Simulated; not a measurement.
Mulliken charges of C$_{2}$H$_{4}$FNSi (`FC1=C([SiH3])N1`) from B3LYP/def2-TZVPP (PBE0-D4/def2-TZVP geometry).

| atom | x (Å) | y (Å) | z (Å) | charge (e) |
| --- | --- | --- | --- | --- |
| F1 | 1.938 | -2.006 | 0.430 | -0.140 |
| C2 | 1.316 | -0.876 | 0.299 | 0.368 |
| C3 | 0.212 | -0.261 | 0.100 | -0.223 |
| Si4 | -1.405 | 0.347 | -0.473 | 0.333 |
| N5 | 1.733 | 0.439 | 0.268 | -0.336 |
| H6 | -2.284 | -0.832 | -0.668 | -0.055 |
| H7 | -1.990 | 1.251 | 0.548 | -0.058 |
| H8 | -1.242 | 1.093 | -1.746 | -0.050 |
| H9 | 1.812 | 0.798 | 1.224 | 0.161 |

Q: By hand: the dipole of these point charges (1 e Å = 4.8032 D).

A: Σ q r = (-0.290, 0.032, 0.069) e Å, of length 0.300 e Å = 1.44 D.

Q: How does the dipole of the full density compare? (An estimate is asked.)

A: Computed: (-0.209, -0.007, 0.200) e Å, 1.39 D; the point charges give 1.04 times that, at 31° from its direction.

Point charges leave out the atoms' own dipoles, such as those of lone pairs, and Mulliken's split depends on the basis, so the two needn't agree.

B3LYP here is the variant with VWN-RPA as its local correlation; programs differ in this.

Wall times of runs on this molecule (9 atoms): PBE0-D4/def2-TZVPP single point, 3.7 s; PBE0-D4/def2-TZVP relaxation, 69 s; PBE0-D4/def2-TZVP vibrational analysis, 3 min. They ran on 2 threads of Arm Neoverse V1. The hosts were shared, so the times are rough. The program was a development build.
